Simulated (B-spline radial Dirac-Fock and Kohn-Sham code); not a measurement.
Compton profile of Ac²⁶⁺

System: actinium as Ac²⁶⁺, [Kr] 4d10 4f14 5s2 5p1.

Model: the impulse approximation on Dirac-Fock densities. Program: a radial atomic solver. pz is in atomic units of momentum; subshell profiles are per electron, for a selection of subshells; open shells are spread over both j values by their weights.

```
  pz   J total   J 3d3/2   J 4d5/2   J 4f7/2   J 5p3/2
   0     3.389    0.0254    0.0626    0.0491     0.153
 0.3     3.376    0.0254    0.0626    0.0491     0.153
0.42     3.364    0.0254    0.0626    0.0491     0.153
0.61     3.337    0.0254    0.0626    0.0491     0.152
0.87     3.287    0.0254    0.0626    0.0491     0.151
 1.3     3.179    0.0254    0.0626    0.0491     0.143
 1.8     3.035    0.0254    0.0626    0.0491     0.125
 2.6     2.813    0.0254    0.0621    0.0490    0.0803
 3.7     2.557    0.0254    0.0595    0.0486    0.0304
 5.3     2.159    0.0253    0.0490    0.0455    0.0161
 7.6     1.513    0.0247    0.0262    0.0347   0.00995
  11    0.8718    0.0224   0.00622    0.0169   0.00189
  16    0.4493    0.0158   0.00249   0.00444   0.00136
  23    0.2130   0.00717   0.00184  0.000645  0.000247
  32   0.09800   0.00209  0.000601  6.54e-05  0.000115
  46   0.03758  0.000308  8.28e-05  3.19e-06  6.97e-05
  67   0.01322  2.61e-05  5.97e-06    < 1e-6  1.57e-05
  95  0.004862  2.03e-06    < 1e-6    < 1e-6  2.38e-06
```

J(0) = 3.389. The 5s1/2 subshell gives the largest part, 13 %.

Mean momentum ⟨p⟩ by subshell (a.u.): 1s1/2 105, 2s1/2 37.2, 2p1/2 48.4, 2p3/2 39.8, 3s1/2 18.6, 3p1/2 22.1, 3p3/2 19.5, 3d3/2 23.5, 3d5/2 22.6, 4s1/2 9.94, 4p1/2 11.2, 4p3/2 10.1, 4d3/2 11.4, 4d5/2 11.1, 4f5/2 12.1, 4f7/2 12.0, 5s1/2 5.57, 5p1/2 6.06, 5p3/2 5.67.

Values without a named source are computed, but for edge energies of neutral atoms, which are taken from tables.
